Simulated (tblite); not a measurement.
Species: C4H4F4S (charge -1 and doublet state).
Geometry (GFN2-xTB, Å), atoms numbered from 1 in this order:
```xyz
13
C4H4F4S angstrom
F     -1.8164    0.0344    1.9038
C     -1.6287    0.4013    0.5056
C     -0.8066   -0.5432   -0.2412
S     -1.4915   -1.5945   -1.3875
C      0.6458   -0.6763    0.1121
C      1.5221    0.4082   -0.4902
F      1.5020    0.4710   -1.8277
F      1.2293    1.6530   -0.0586
F      2.8406    0.2410   -0.1668
H     -1.1966    1.4081    0.5989
H     -2.6415    0.4496    0.1038
H      1.0290   -1.6266   -0.2670
H      0.8081   -0.6257    1.1971
```

Calculated harmonic vibrations of the isolated species, GFN2-xTB (tblite), most abundant isotopes, no scaling. Against measured fundamentals such values can be off by several per cent, at times by over 20. One conformer, not necessarily the lowest. Open shells enter through the occupations alone, without spin polarisation, and single modes of such species can be off by tens of per cent.

Harmonic wavenumbers (cm⁻¹): 25.1, 52.9, 73.1, 120.3, 178.8, 250.4, 263.8, 331.0, 357.2, 438.0, 470.7, 489.4, 580.6, 614.2, 743.5, 784.9, 887.4, 930.4, 969.3, 1015.4, 1127.5, 1165.4, 1184.8, 1214.0, 1242.9, 1274.5, 1288.7, 1421.0, 1429.0, 2850.0, 2885.4, 2980.3, 2987.7.

A = 1785, B = 903.9, C = 695.1 MHz; mass 159.997 u (most abundant isotopes); point group C1, symmetry number 1; spin multiplicity 2.

Zero-point energy?

Half the sum of the wavenumbers: 16314 cm⁻¹ = 195.16 kJ/mol.

Entropy at 298.15 K, 1 bar (ideal gas, RRHO, classical rotation)?

Translation 172.15, rotation 125.69, vibration 127.89, spin (R ln 2) 5.76: S = 431.5 J/(mol K).

And Cp and H(298.15 K) − H(0)?

Cp = 147.12 J/(mol K), of which vibrations give 113.87 (their classical limit is 33 R = 274.4); H(298.15 K) − H(0) = 28.42 kJ/mol without the zero-point energy, 18.51 from vibrations.

What must be added to the electronic energy to get the Gibbs energy at 298.15 K and 1 bar?

ZPE + [H(298.15 K) − H(0)] − T·S = 195.16 + 28.42 − 128.65 = 94.93 kJ/mol.

Blend soft modes into free rotors: weight 1/[1 + (100 cm⁻¹/ν̃)⁴] for the oscillator and the rest for a rotor with moment μB/(μ + B), μ = h/(8π²ν), B = 10⁻⁴⁴ kg m². What vibrational entropy results?

111.57 J/(mol K) in place of 127.89, which changes −T·S at 298.15 K by +4.87 kJ/mol.

Hindered rotation and anharmonicity are outside this model. Other conformers, if any are populated, would add a mixing term that is left out. The structure is chiral; the term R ln 2 for an equal mix with its mirror image is left out.

Time: 0.32 s wall. Hardware: one thread of an Arm Neoverse V2, no GPU (shared host). This covers the Hessian and the dipole derivatives.
